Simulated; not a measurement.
Input (CCSD(T)/cc-pVTZ):

Input:
```yaml
crystal:
  periodic: [false, false, false]
  atoms:
    - {symbol: C, position_ang: [-1.89148725, 0.12921332, 0.01626243]}
    - {symbol: C, position_ang: [-1.21468321, -1.24886017, 0.19628799]}
    - {symbol: C, position_ang: [0.18808673, -1.08123378, 0.66201758]}
    - {symbol: C, position_ang: [1.06692226, -0.17733930, -0.12827795]}
    - {symbol: C, position_ang: [0.38492677, 1.19730493, -0.28396211]}
    - {symbol: C, position_ang: [-1.02984655, 1.05309135, -0.84607505]}
    - {symbol: N, position_ang: [2.37246548, -0.01760761, 0.51202702]}
    - {symbol: H, position_ang: [-2.03732664, 0.58433819, 1.00059226]}
    - {symbol: H, position_ang: [-2.88152135, 0.00286807, -0.42969432]}
    - {symbol: H, position_ang: [-1.78974110, -1.86895268, 0.88540102]}
    - {symbol: H, position_ang: [-1.23132442, -1.75743091, -0.77853133]}
    - {symbol: H, position_ang: [0.47941819, -1.33705556, 1.67273817]}
    - {symbol: H, position_ang: [1.14834115, -0.59308813, -1.15175340]}
    - {symbol: H, position_ang: [0.35701718, 1.67312204, 0.70020974]}
    - {symbol: H, position_ang: [0.99236887, 1.83359444, -0.93598097]}
    - {symbol: H, position_ang: [-0.97714413, 0.65009848, -1.86388484]}
    - {symbol: H, position_ang: [-1.49888293, 2.03669285, -0.92604268]}
    - {symbol: H, position_ang: [2.97061936, 0.58109002, -0.04608846]}
    - {symbol: H, position_ang: [2.83740484, -0.91508159, 0.59132816]}
basis:
  gaussian:
    orbitals: cc-pVTZ
magnetization: {spin_polarized: true, initial_magnetization: 1}
correlation: {method: ccsd_t, electrons: outside_noble_gas}
```

Output:

```
Functional definition: HF
integrals: 8.97 GiB planned
2145 factors; integrals over basis functions are off by at most 1.2e-3 eV
2.71 GiB of device memory are held for the factors and their scratch space
mean field: 2.75 GiB planned
mean field evaluation 1: about -7849.9865 eV, gradient 3.2e1 eV
mean field evaluation 2: about -7849.9873 eV, gradient 3.2e1 eV
mean field evaluation 4: about -7855.8567 eV, gradient 4.2e0 eV
mean field evaluation 8: about -7856.0075 eV, gradient 2.1e-1 eV
mean field evaluation 16: about -7855.9998 eV, gradient 8.8e-1 eV
mean field -7856.00824813 eV, -288.7029781252 hartree, gradient 2.2e-6 eV, S^2 0.764071; 0 other end points of the search recorded, 0 dependent functions left out
7 core orbitals not correlated
reference -7856.00824813 eV, -288.7029781252 hartree; 21, 20 occupied and 350, 351 virtual orbitals, 2145 factors
second order -33.05129917 eV of doubles, -0.00000000 eV of singles
coupled cluster: 77.47 GiB planned
cycle   1  -33.89493502 eV  change   -8.4e-1 eV  update   1.1e-1
cycle   2  -34.67008198 eV  change   -7.8e-1 eV  update   3.1e-2
cycle   3  -34.80870457 eV  change   -1.4e-1 eV  update   1.5e-2
cycle   4  -34.80468089 eV  change    4.0e-3 eV  update   4.7e-3
cycle   5  -34.80500731 eV  change   -3.3e-4 eV  update   2.5e-3
cycle   6  -34.80525151 eV  change   -2.4e-4 eV  update   9.1e-4
cycle   7  -34.80507877 eV  change    1.7e-4 eV  update   3.8e-4
cycle   8  -34.80513326 eV  change   -5.4e-5 eV  update   1.5e-4
cycle   9  -34.80513190 eV  change    1.4e-6 eV  update   7.1e-5
cycle  10  -34.80508590 eV  change    4.6e-5 eV  update   3.1e-5
perturbative correction -1.44537019 eV, -0.0531163749 hartree
Total energy: -7892.25870423 eV, -290.0351578153 hartree
```

It need not be the lowest isomer of its formula.
